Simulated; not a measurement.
`[BH2][SbH][TeH]` + `[NH2][AlH][Cl]` → `B[NH][AlH][Cl]` + `[SbH2][TeH]` at 600 K and 1 bar (cleavage of the B–Sb bond).

Isolated molecules relaxed with PBE0-D4/def2-TZVP; ΔE leaves out vibrations. CCSD(T)/CBS is the MP2 limit (def2-TZVPP, def2-QZVPP) plus CCSD(T) − MP2 in def2-TZVPP, frozen cores. def2 core potentials past Kr. For Sb, Te outer-core shells are correlated without core-valence functions, which leaves a few kJ/mol of doubt a bond. One conformer a species, not always the lowest. Close contacts that the SMILES don't draw, and that count in the energies: H···Al 1.99 Å in `B[NH][AlH][Cl]`.

```json
{"species": "`[BH2][SbH][TeH]`", "CCSD(T)/CBS energy (Eh)": "-534.92494", "H − E (kJ/mol)": "140.1", "S (J/(mol·K))": "427.0"}
{"species": "`[NH2][AlH][Cl]`", "CCSD(T)/CBS energy (Eh)": "-758.40905", "H − E (kJ/mol)": "131.1", "S (J/(mol·K))": "353.8"}
{"species": "`B[NH][AlH][Cl]`", "CCSD(T)/CBS energy (Eh)": "-783.82691", "H − E (kJ/mol)": "173.3", "S (J/(mol·K))": "390.9"}
{"species": "`[SbH2][TeH]`", "CCSD(T)/CBS energy (Eh)": "-509.54647", "H − E (kJ/mol)": "90.7", "S (J/(mol·K))": "365.0"}
```

H − E and S are ideal-gas, rigid-rotor, harmonic terms from PBE0-D4/def2-TZVP, for one conformer and one mirror image of each species. 1 Eh = 2625.50 kJ/mol, R = 8.31446 J/(mol·K).

**Question.** By hand: ΔE, ΔH, ΔS and ΔG.

**Answer.** ΔE = (-783.82691) + (-509.54647) − (-534.92494) − (-758.40905) = -0.03939 Eh = -103.4 kJ/mol. Δ(H − E) = 173.3 + 90.7 − 140.1 − 131.1 = -7.2, so ΔH = -110.6 kJ/mol. ΔS = 390.9 + 365.0 − 427.0 − 353.8 = -24.9 J/(mol·K). ΔG = -110.6 − 600 × (-24.9)/1000 = -95.7 kJ/mol.

**Question.** By hand: the equilibrium constant, and the temperature at which ΔG would vanish if ΔH and ΔS stayed fixed.

**Answer.** log₁₀ K = −ΔG/(RT ln 10) = 8.3. ΔG = 0 at ΔH/ΔS = 4442 K, far beyond where these terms or the molecules hold.

ΔH outweighs TΔS. A doubt of 5 kJ/mol in ΔE shifts log₁₀ K by 0.4 here. Other conformers and mirror images would add mixing entropy, several J/(mol·K) or more a flexible species. These are equilibria of isolated gas molecules and say nothing of rates. Largest T1 diagnostic: 0.013 (customary marks: 0.02 for closed shells, 0.045 for open ones).

Wall times of runs on species here (5 to 8 atoms): PBE0-D4/def2-TZVPP single point (4 runs), 1.1 to 3.2 s each; MP2/def2-QZVPP single point (4 runs), 4.4 to 19 s each; CCSD(T)/def2-TZVPP single point (4 runs), 6 s to 2.6 min each; PBE0-D4/def2-TZVP relaxation (4 runs), 11 to 74 s each; PBE0-D4/def2-TZVP vibrational analysis (4 runs), 23 s to 2 min each. They ran on 2 threads of Arm Neoverse V2 or Intel Xeon 6975P-C (where recorded). Some hosts were shared, and the program was a development build.
